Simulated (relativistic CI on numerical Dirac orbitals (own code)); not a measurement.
**What each ingredient does to the levels of Np LXXXIII**

Base calculation: Dirac-Coulomb-Breit CI, orbitals from a KLI potential per configuration, model QED, unscaled Slater integrals.

Configurations in the expansion (outside the closed core [Ne]): 3s, 3p, 3d, 4s, 4p, 4d, 4f, 5s, 5p, 5d, 5f, 5g, 6s, 6p, 6d. Levels of other configurations are missing.

The lowest level and the first level of each name with at least 55 % of one term (blank where a level has no safe partner in the second run):

| Level | Base (eV) | Shift (eV) |
| --- | --- | --- |
| 3s ²S1/2 | 0.00 | 0.00 |
| 3p ²P°1/2 | 233.41 | +0.26 |
| 3p ²P°3/2 | 1371.94 | +0.25 |
| 3d ²D3/2 | 1619.59 | -0.09 |
| 3d ²D5/2 | 1861.17 | -0.09 |
| 4s ²S1/2 | 5751.43 | -0.57 |
| 4p ²P°1/2 | 5846.78 | -0.43 |
| 4p ²P°3/2 | 6312.89 | -0.45 |
| 4d ²D3/2 | 6406.62 | -0.61 |
| 4d ²D5/2 | 6510.96 | -0.60 |
| 4f ²F°5/2 | 6557.34 | -0.87 |
| 4f ²F°7/2 | 6603.54 | -0.87 |
| 5s ²S1/2 | 8292.20 | -0.70 |
| 5p ²P°1/2 | 8339.64 | -0.61 |
| 5p ²P°3/2 | 8573.42 | -0.65 |
| 5d ²D3/2 | 8619.19 | -0.71 |
| 5d ²D5/2 | 8672.94 | -0.73 |
| 5f ²F°5/2 | 8696.08 | -0.89 |
| 5f ²F°7/2 | 8719.86 | -0.88 |
| 5g ²G7/2 | 8722.97 | -0.90 |
| 5g ²G9/2 | 8736.99 | -0.90 |
| 6s ²S1/2 | 9630.19 | -0.76 |

At this charge energies of transitions that change n are usually good to better than 1 %, and those within a shell (Δn = 0) to a few per cent.

Q: One thing was changed in a second run, which moved the levels as shown. Which?
A. one mean potential for all configurations
B. Breit term removed
C. valence Slater integrals scaled by 0.9
D. QED terms removed
E. configuration mixing switched off

A: A. One mean potential for all configurations. One potential for all configurations removes the relaxation of the orbitals, which moves whole configurations and changes the integrals a little.

Time and hardware: of two timed runs behind this, the shorter took 0.76 s of wall time and the longer 0.95 s, on one thread (processor not recorded).
